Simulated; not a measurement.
Reactions of CH₃OSSb, SMILES `O=[C](S)[SbH2]`.

Gas-phase electronic energies from the program, PBE0-D4/def2-TZVP geometries. CCSD(T)/CBS adds triple-zeta CCSD(T) − MP2 to the extrapolated MP2 energy (def2 sets, frozen cores). This one scheme is used for every species. Double bonds are as drawn, so ΔE can hold a change between cis and trans. DFT in def2-TZVPP. B3LYP here is the variant with VWN-RPA as its local correlation; programs differ in this. Elements past krypton have def2 core potentials. For Sb, Se outer-core shells are correlated without core-valence functions, which leaves a few kJ/mol of doubt a bond. Scalar relativity is left out up to krypton. One conformer a species, not always the lowest.

```tsv
reaction	B3LYP-D4 (kJ/mol)	PBE-D4 (kJ/mol)	CCSD(T)/CBS(def2) (kJ/mol)
`O=[C](S)[SbH2]` + `CCCO[SiH3]` → `CC[CH2][SbH2]` + `O=C(S)O[SiH3]`	-67	-68	-76
`O=[C](S)[SbH2]` + `OB(O)O[SiH3]` → `O[B](O)[SbH2]` + `O=C(S)O[SiH3]`	124	110	122
`O=[C](S)[SbH2]` + `C/C(O)=N\[SiH3]` → `C/C(O)=[N]\[SbH2]` + `O=C([SiH3])S`	64	59	60
`O=[C](S)[SbH2]` + `CCOCN` → `NC[O][SbH2]` + `CCC(=O)S`	-72	-69	-78
`O=[C](S)[SbH2]` + `CCNN` → `CC[NH][SbH2]` + `NC(=O)S`	-166	-158	-170
`O=[C](S)[SbH2]` + `N[SiH3]` → `O=C(S)N[SiH3]` + `[SbH3]`	-38	-35	-33
`O=[C](S)[SbH2]` + CH₃NH₂ → `[CH3][SbH2]` + `NC(=O)S`	-83	-81	-84
`O=[C](S)[SbH2]` + `[CH3][AlH][SiH2]Cl` → `Cl[SiH2][SbH2]` + `[CH3][AlH][C](=O)S`	-43	-38	-48
`O=[C](S)[SbH2]` + `O=C[SeH]` → `O=C[Se]C(=O)S` + `[SbH3]`	12	8	16
```

Largest T1 diagnostic: 0.017, for `O=C([SiH3])S`.

Wall times of runs on species here (4 to 15 atoms): PBE-D4/def2-TZVPP single point (25 runs), 0.4 to 7 s each; B3LYP-D4/def2-TZVPP single point (25 runs), 0.5 to 16 s each; PBE0-D4/def2-TZVP relaxation (25 runs), 1.9 s to 7.7 min each; CCSD(T)/def2-TZVPP single point (25 runs), 3.6 s to 12 min each. They ran on 2 to 4 threads of various AMD EPYC, Arm Neoverse and Intel Xeon processors (where recorded). Some hosts were shared, and the program was a development build.
